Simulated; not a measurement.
Ni2+, 26 electrons, occupied as [Ne] 3s1.75 3p6 3d8.25 (fractional occupations, a model configuration).

All-electron calculation, Dirac Kohn-Sham, LDA (Slater exchange, Perdew-Wang correlation), spin-unpolarised, spherical densities, point nucleus; open shells fill j = l - 1/2 first. Program: a radial shooting solver on a logarithmic mesh with Libxc functionals.

Energy parts (eV):
total: -41257.183
kinetic: 41905.971
electron-nucleus: -98684.377
Hartree: 17161.205
exchange-correlation: -1639.982

Orbitals (lengths in bohr, moments of r in powers of bohr):
| orbital | occ. | eigenvalue (eV) | <r^2> |
|---|---|---|---|
| 1s1/2 | 2 | -8214.426 | 0.003947 |
| 2s1/2 | 2 | -999.4620 | 0.07102 |
| 2p1/2 | 2 | -875.6256 | 0.05594 |
| 2p3/2 | 4 | -858.1704 | 0.05752 |
| 3s1/2 | 1.75 | -130.5852 | 0.6361 |
| 3p1/2 | 2 | -92.8509 | 0.7050 |
| 3p3/2 | 4 | -90.6335 | 0.7237 |
| 3d3/2 | 4 | -29.1119 | 1.207 |
| 3d5/2 | 4.25 | -28.8638 | 1.221 |
| 4s1/2 | 0 | -21.8770 | 6.092 |
| 4p1/2 | 0 | -15.1874 | 8.724 |
| 4p3/2 | 0 | -15.0230 | 8.888 |

The highest occupied level is 3d5/2 at -28.864 eV. The density falls to 0.001 e/bohr^3 at r = 2.96 bohr. Summed over all electrons, <r^2> = 15.93 bohr^2, which gives a Langevin (diamagnetic) susceptibility term of -12.6 x 10^-6 cm^3/mol.

The calculation behind this needed 0.14 s of wall time on one thread (processor not recorded).
